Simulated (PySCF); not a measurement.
Compound: C3H6AsF.
Structure used (PBE0-D3(BJ)/def2-SVP), in Å, numbered top down from 1:
```
atom  x, y, z in Å
F1    -2.4756    1.0300    1.2317
C2    -1.6498    0.5543    0.3026
C3    -0.4667    0.0236    0.6032
C4     0.4852   -0.4940   -0.4117
As5    2.1670    0.5567   -0.6197
H6    -2.0526    0.6518   -0.7114
H7    -0.1762   -0.0112    1.6589
H8     0.8148   -1.5169   -0.1675
H9     0.0276   -0.5375   -1.4126
H10    1.4640    1.9096   -0.6890
H11    2.4170    0.7057    0.8797
```

The closed-shell ground state was solved at several levels (PySCF, density fitting, gas phase). The calculation is non-relativistic and has no spin–orbit coupling, an omission that weighs most on arsenic.

| level | basis functions | total energy (Eh) | HOMO (eV) | LUMO (eV) | gap (eV) | dipole (D) |
| --- | --- | --- | --- | --- | --- | --- |
| PBE0/aug-cc-pVDZ | 182 | -2453.0933 | -6.79 | -0.34 | 6.45 | 1.11 |
| PBE0/pcSseg-0 | 73 | -2450.0485 | -6.88 | 0.09 | 6.97 | 0.86 |

(1) Estimate the row for PBE0/cc-pVTZ, a basis of 247 functions; the other rows only guide the guess.

(2) Over all these levels, which gives the widest orbital gap and which the narrowest?

(3) How much does the basis alone move the frontier levels among the 3 PBE0 rows (the withheld one included)?

(4) How far do the dipole and the HOMO energy spread over the levels?

Answers

(1) Total energy -2453.2151 Eh, HOMO -6.75 eV, LUMO -0.04 eV, gap 6.71 eV, dipole 1.03 D.

(2) PBE0/pcSseg-0 has the widest, 6.97 eV, and PBE0/aug-cc-pVDZ the narrowest, 6.45 eV. From the narrowest to the widest the HOMO moves by -0.09 eV and the LUMO by +0.43 eV.

(3) The HOMO by 0.13 eV and the LUMO by 0.43 eV. By rising basis size (HOMO, LUMO in eV): pcSseg-0 -6.88, 0.09; aug-cc-pVDZ -6.79, -0.34; cc-pVTZ -6.75, -0.04.

(4) The dipole runs from 0.86 to 1.11 D (mean 1.00 D) and the HOMO from -6.88 to -6.75 eV.

One conformer stands for the species.

Wall time of the runs with 11 atoms in the input: PBE0/pcSseg-0 NMR shielding, 5.8 s; PBE0/aug-cc-pVDZ NMR shielding, 20 s; PBE0/cc-pVTZ NMR shielding, 33 s. They ran on one thread (processor not recorded). The times give a sense of scale, and aren't a controlled comparison.
